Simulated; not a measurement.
The rhenium ion Re3+, configuration [Xe] 4f14 5d4.

Calculated with a radial shooting solver on a logarithmic mesh with Libxc functionals: scalar-relativistic Kohn-Sham, PBEsol, spin-polarised, spherical densities, point nucleus; open shells are filled with parallel spins first (spin-orbit coupling, left out, can overturn this in heavy ions).

Energy parts (hartree):
| part | energy |
|---|---|
| total | -16685.5597 |
| kinetic | 18441.4506 |
| electron-nucleus | -41233.9019 |
| Hartree | 6431.7115 |
| exchange-correlation | -324.8199 |

Orbitals (lengths in bohr, moments of r in powers of bohr; r(90%) holds 90 % of the orbital's charge):
orbital,occ.,eigenvalue (hartree),<1/r>,<r>,<r^4>,r(90%)
1s up,1,-2633.873,88.77,0.01804,5.457e-07,0.0329
1s down,1,-2633.873,88.77,0.01804,5.457e-07,0.0329
2s up,1,-457.5826,20.76,0.07622,0.00008168,0.118
2s down,1,-457.5743,20.77,0.07622,0.00008168,0.118
2p up,3,-399.4758,18.75,0.06835,0.00006456,0.111
2p down,3,-399.4691,18.75,0.06835,0.00006456,0.111
3s up,1,-106.7720,7.691,0.1975,0.002994,0.290
3s down,1,-106.7691,7.691,0.1975,0.002994,0.290
3p up,3,-89.64235,7.084,0.1979,0.003234,0.296
3p down,3,-89.63915,7.084,0.1979,0.003234,0.296
3d up,5,-70.22733,6.689,0.1793,0.002495,0.278
3d down,5,-70.22161,6.689,0.1793,0.002495,0.278
4s up,1,-23.13938,3.275,0.4406,0.06966,0.632
4s down,1,-23.13178,3.275,0.4406,0.06964,0.632
4p up,3,-17.52078,2.971,0.4687,0.09300,0.681
4p down,3,-17.51355,2.971,0.4687,0.09291,0.681
4d up,5,-10.47616,2.647,0.5002,0.1353,0.749
4d down,5,-10.46749,2.648,0.5000,0.1347,0.749
4f up,7,-2.65776,2.161,0.5816,0.4040,0.958
4f down,7,-2.64102,2.169,0.5775,0.3830,0.948
5s up,1,-4.25588,1.293,1.036,2.120,1.49
5s down,1,-4.18371,1.305,1.028,2.055,1.47
5p up,3,-2.85057,1.094,1.201,4.007,1.75
5p down,3,-2.75588,1.107,1.190,3.877,1.73
5d up,4,-1.26181,0.7688,1.669,17.06,2.52
5d down,0,-1.14254,0.7713,1.675,17.90,2.55
6s up,0,-1.11130,0.5150,2.489,68.37,3.55
6s down,0,-1.01272,0.5012,2.539,74.45,3.62
6p up,0,-0.80545,0.4230,3.016,148.4,4.31

The highest occupied level is 5d up at -34.336 eV. Spin moment in Bohr magnetons: 4. The density falls to 0.001 e/bohr^3 at r = 3.39 bohr. Summed over all electrons, <r^2> = 36.38 bohr^2, which gives a Langevin (diamagnetic) susceptibility term of -28.8 x 10^-6 cm^3/mol. For comparison, the ionisation energy in NIST's Atomic Spectra Database is 39 eV (theoretical). In exact Kohn-Sham theory the highest level is minus the ionisation energy, but local and semilocal functionals leave it too shallow, through self-interaction and a potential that decays too fast; potentials with the right tail come closer.

Run time: the run behind this took 0.4 s of wall time on one thread (processor not recorded).
